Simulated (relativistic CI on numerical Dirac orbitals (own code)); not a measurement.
## Slater and spin-orbit integrals, Cm68+

Method of calculation: Dirac-Coulomb-Breit CI, separate exchange-only KLI orbitals for each configuration, a model potential for QED, unscaled Slater integrals (own radial code, finite nucleus).

Slater integrals F^k, G^k are unscaled and averaged over j, outside the closed core [Ne]; ζ comes from projecting the Hamiltonian with its Breit term on Σ l·s of the shell.

- 3s2 3p6 3d9 4s: ζ(3d) = 743450, G^2(3d,4s) = 92153 cm⁻¹; <r>(3d) = 0.1261, <r^2>(3d) = 0.01845, <r>(4s) = 0.2644, <r^2>(4s) = 0.079 (bohr units).
- 3s2 3p6 3d9 4p: ζ(3d) = 743590, F^2(3d,4p) = 273080, G^1(3d,4p) = 87327, G^3(3d,4p) = 89243, ζ(4p) = 2.2297e+06 cm⁻¹; <r>(3d) = 0.1261, <r^2>(3d) = 0.01845, <r>(4p) = 0.2746, <r^2>(4p) = 0.0859 (bohr units).
- 3s2 3p6 3d9 4d: ζ(3d) = 743390, F^2(3d,4d) = 291750, F^4(3d,4d) = 150580, G^0(3d,4d) = 90165, G^2(3d,4d) = 117830, G^4(3d,4d) = 93936, ζ(4d) = 270140 cm⁻¹; <r>(3d) = 0.1261, <r^2>(3d) = 0.01845, <r>(4d) = 0.2711, <r^2>(4d) = 0.08429 (bohr units).

Averages of the first 10 configurations, taken without configuration mixing, which lowers the lowest level and can move excited configurations by several eV; other configurations of the list can lie among them:

```tsv
Configuration	Parity	States	Average energy above the lowest level (eV)
3s2 3p6 3d10	even	1	0.5
3s2 3p6 3d9 4s	even	20	3048.3
3s2 3p6 3d9 4p	odd	60	3481.3
3s2 3p6 3d9 4d	even	100	3891.1
3s2 3p5 3d10 4s	odd	12	4126.8
3s2 3p6 3d9 4f	odd	140	4167.1
3s2 3p5 3d10 4p	even	36	4560.3
3s2 3p6 3d8 4s2	even	45	6147.0
3s2 3p6 3d8 4s 4p	odd	540	6571.1
3s2 3p5 3d10 4d	odd	60	4969.0
```

Cost: the calculation behind this took 1.9 s on one thread (processor not recorded).
